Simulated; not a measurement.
Someone meant to run HF/def2-SVP on HO2, doublet, geometry from GFN2-xTB.

Here is a job for the program.
Input:
```yaml
crystal:
  periodic: [false, false, false]
  atoms:
    - {symbol: O, position_ang: [0.12727220, 1.33311032, -0.07708335]}
    - {symbol: O, position_ang: [0.05353286, -1.12627875, -0.03847129]}
    - {symbol: H, position_ang: [-1.44644041, -1.65465257, 0.92443694]}
basis:
  gaussian:
    orbitals: def2-SVP
hamiltonian:
  xc: hf
magnetization: {spin_polarized: true, initial_magnetization: 1}
```

What the program printed (banner, timings and long lists left out):

```
Functional definition: HF
310 factors; integrals over basis functions are off by at most 9.2e-4 eV
mean field evaluation 1: about -4067.0431 eV, gradient 1.4e1 eV
mean field evaluation 2: about -4067.0620 eV, gradient 1.4e1 eV
mean field evaluation 4: about -4069.9150 eV, gradient 8.4e0 eV
mean field evaluation 8: about -4071.8714 eV, gradient 3.9e0 eV
mean field evaluation 16: about -4079.1575 eV, gradient 4.6e-1 eV
mean field evaluation 32: about -4080.0212 eV, gradient 8.2e-1 eV
mean field evaluation 64: about -4080.0958 eV, gradient 3.8e-3 eV
mean field evaluation 96: about -4080.0055 eV, gradient 5.3e0 eV
mean field evaluation 128: about -4080.0576 eV, gradient 9.4e-2 eV
mean field evaluation 160: about -4080.0456 eV, gradient 1.1e0 eV
mean field evaluation 192: about -4080.0790 eV, gradient 3.3e-3 eV
mean field evaluation 224: about -4079.3178 eV, gradient 2.6e0 eV
mean field evaluation 256: about -4078.9339 eV, gradient 5.2e-1 eV
mean field evaluation 288: about -4072.2128 eV, gradient 2.0e1 eV
mean field evaluation 320: about -4077.0075 eV, gradient 2.6e0 eV
mean field evaluation 352: about -4077.5847 eV, gradient 1.2e0 eV
mean field evaluation 384: about -4078.4603 eV, gradient 6.9e-1 eV
mean field evaluation 416: about -4072.0584 eV, gradient 5.5e0 eV
mean field evaluation 448: about -4078.3362 eV, gradient 3.3e-1 eV
mean field evaluation 480: about -4079.0855 eV, gradient 5.6e-5 eV
mean field evaluation 512: about -4079.6693 eV, gradient 3.2e-3 eV
mean field evaluation 544: about -4062.4837 eV, gradient 3.5e1 eV
mean field evaluation 576: about -4068.9574 eV, gradient 1.5e1 eV
mean field -4080.09578270 eV, -149.9407544258 hartree, gradient 2.9e-6 eV, S^2 2.608783; 9 other end points of the search recorded, 0 dependent functions left out
reference -4080.09578270 eV, -149.9407544258 hartree; 9, 8 occupied and 24, 25 virtual orbitals, 310 factors
Total energy: -4080.09578270 eV, -149.9407544258 hartree
```

**Question.** Diagnose this run.

**Answer.** Coordinates in bohr were typed under position_ang. The run ends without an error, but with the wrong result: -149.94075 Eh against -150.05102 Eh for the correct input (69.2 kcal/mol). Signs: <S^2> 2.61 in place of 0.76. Mend: convert them to ångström.
Input:
```diff
   atoms:
-    - {symbol: O, position_ang: [0.12727220, 1.33311032, -0.07708335]}
-    - {symbol: O, position_ang: [0.05353286, -1.12627875, -0.03847129]}
-    - {symbol: H, position_ang: [-1.44644041, -1.65465257, 0.92443694]}
+    - {symbol: O, position_ang: [0.06734955, 0.70545160, -0.04079075]}
+    - {symbol: O, position_ang: [0.02832837, -0.59600105, -0.02035813]}
+    - {symbol: H, position_ang: [-0.76542330, -0.87560443, 0.48919096]}
 basis:
```
